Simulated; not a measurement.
Molecule: GaH, net charge 0, triplet state. SMILES: [GaH]
Geometry: optimised at B3LYP-D3(BJ)/def2-TZVP.

Quantity: vertical singlet-triplet gap (E(singlet) - E(triplet); the singlet is one closed-shell determinant, which may describe it poorly; each state is the SCF solution reached for its spin), in kJ/mol. Cores are frozen in MP2, double hybrids, RPA and coupled cluster. Open shells: UHF or UKS. Spin-orbit coupling is left out. The frozen core is the preceding noble-gas configuration, with the filled d and f shells of earlier blocks. Non-relativistic. Basis-set limits of correlation are two-point, X^-3; Hartree-Fock from the larger set.

```json
[
 {"level": "r2SCAN/def2-TZVPD", "program": "unnamed code", "vertical singlet-triplet gap (kJ/mol)": "-178.6"}
]
```

Task: Estimate the value at CCSD(T)/CBS(aug-cc-pVTZ,aug-cc-pVQZ) as computed with an electronic-structure code.

Result: -193.6 kJ/mol
